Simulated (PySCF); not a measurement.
C₅H₁₀NO (SMILES CN1CCCC1=[OH+]), charge +1, singlet, geometry from GFN2-xTB, with bond 10-1 at 1.3 times its length. Base run: PySCF with DF-M062X/6-31G*.

Here is a job for PySCF.
```python
from pyscf import gto, scf, dft

mol = gto.M(
    atom='''
C     2.101728   -0.116368   -0.200522
N     0.677037   -0.221070   -0.041789
C     0.048470   -1.504079    0.232110
C    -1.396056   -1.141222    0.601537
C    -1.579919    0.273083    0.028689
C    -0.179525    0.741590   -0.160364
O     0.199730    1.956115   -0.437106
H     2.373273    0.907539   -0.446961
H     2.598099   -0.411160    0.724641
H     2.532606   -0.983162   -1.236152
H     0.105006   -2.128562   -0.664589
H     0.577989   -2.014952    1.037267
H    -2.110839   -1.849171    0.191769
H    -1.519514   -1.127312    1.683504
H    -2.152572    0.927869    0.686587
H    -2.087836    0.257907   -0.941003
H    -0.522062    2.601515   -0.493385
''',
    basis='6-31g*',
    charge=1,
    spin=0,
    verbose=4,
)

mf = dft.RKS(mol)
mf.xc = 'm062x'
mf = mf.density_fit(auxbasis='def2-universal-jkfit')
mf.kernel()
```

Each row names what was changed in the base input (with any setting that the change needs).

```csv
change,ΔE vs base (mEh),SCF cycles,outcome
base,0.000,10,converged
init_guess = huckel,0.000,13,converged
conv_tol = 1e-6,0.000,8,converged
init_guess = atom,0.000,10,converged
conv_tol = 1e-7,0.000,8,converged
level_shift = 0.3 (with mf.max_cycle = 100),0.000,13,converged
conv_tol = 1e-4,0.003,6,converged
init_guess = 1e,0.000,16,converged
diis_space = 4,0.000,11,converged
solver = newton; init_guess = 1e,-,-,cut at the time limit
conv_tol = 1e-12,0.000,13,converged
init_guess = vsap,0.000,12,converged
diis_space = 12,0.000,10,converged
```
